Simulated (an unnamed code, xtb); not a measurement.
Ranking isomers of C5H8BN

8 gas-phase structures of C5H8BN, from a drawn sample of its isomers (lower ones may exist). Each was relaxed with GFN2-xTB:

A. `CC1=C(N)BC=C1`, a singlet
B. `CC1=CBC(N)=C1`, a singlet
C. `CC1=C(N)C=CB1`, a singlet
D. `CC1=CBC=C1N`, a singlet
E. `CC1=CC=CB1N`, a singlet
F. `CC1=CC(N)=CB1`, a singlet
G. `CB1C=CC=C1N`, a singlet
H. `CC1=CC=C(N)B1`, a singlet

Question: Estimate their order in r2SCAN-D4/def2-SVP energy at these geometries, lowest first.

Answer: Calculated order at r2SCAN-D4/def2-SVP: E (0.0), G (29.7), F (30.1), D (30.2), C (34.2), B (35.9), A (41.2), H (42.7) kcal/mol. Less than 1 kcal/mol parts G and F; F and D, so the order within those pairs means little.

Energies above the lowest of each column, in kcal/mol; the last columns are at B3LYP/def2-SVP geometries and were run for some of them only (a dash: not run or not comparable):

```json
{"structure": "E", "GFN2-xTB": "0.0", "HF/STO-3G": "0.0", "r2SCAN-D4/def2-SVP": "0.0", "B3LYP/def2-SVP": "0.0", "CCSD(T)/def2-SVP + ΔMP2/def2-TZVPP": "0.0"}
{"structure": "G", "GFN2-xTB": "25.3", "HF/STO-3G": "38.6", "r2SCAN-D4/def2-SVP": "29.7", "B3LYP/def2-SVP": "30.6", "CCSD(T)/def2-SVP + ΔMP2/def2-TZVPP": "35.2"}
{"structure": "F", "GFN2-xTB": "14.7", "HF/STO-3G": "39.2", "r2SCAN-D4/def2-SVP": "30.1", "B3LYP/def2-SVP": "–", "CCSD(T)/def2-SVP + ΔMP2/def2-TZVPP": "–"}
{"structure": "D", "GFN2-xTB": "14.4", "HF/STO-3G": "38.5", "r2SCAN-D4/def2-SVP": "30.2", "B3LYP/def2-SVP": "–", "CCSD(T)/def2-SVP + ΔMP2/def2-TZVPP": "–"}
{"structure": "C", "GFN2-xTB": "18.0", "HF/STO-3G": "41.8", "r2SCAN-D4/def2-SVP": "34.2", "B3LYP/def2-SVP": "–", "CCSD(T)/def2-SVP + ΔMP2/def2-TZVPP": "–"}
{"structure": "B", "GFN2-xTB": "18.1", "HF/STO-3G": "44.6", "r2SCAN-D4/def2-SVP": "35.9", "B3LYP/def2-SVP": "–", "CCSD(T)/def2-SVP + ΔMP2/def2-TZVPP": "–"}
{"structure": "A", "GFN2-xTB": "21.6", "HF/STO-3G": "46.6", "r2SCAN-D4/def2-SVP": "41.2", "B3LYP/def2-SVP": "–", "CCSD(T)/def2-SVP + ΔMP2/def2-TZVPP": "–"}
{"structure": "H", "GFN2-xTB": "21.9", "HF/STO-3G": "46.8", "r2SCAN-D4/def2-SVP": "42.7", "B3LYP/def2-SVP": "–", "CCSD(T)/def2-SVP + ΔMP2/def2-TZVPP": "–"}
```

Every level run on E puts it lowest or level with the lowest. Some further structures that were screened fall inside this span and aren't listed. Flexible structures stand in one conformer each, not always the lowest. Frequencies (GFN2-xTB) were run for E, G alone. ΔMP2 is the change of the MP2 energy from the smaller to the larger basis.

Over these structures GFN2-xTB departs from r2SCAN-D4/def2-SVP by 5.8 kcal/mol on average once a common shift is removed. The r2SCAN-D4/def2-SVP energy: about 1.5 s on a shared host (unnamed code, xtb 6.7.1).

Hardware used for the timed run behind this: 2 threads of Intel Xeon 6975P-C (Granite Rapids). The machine was shared, and the unnamed code was a development build.
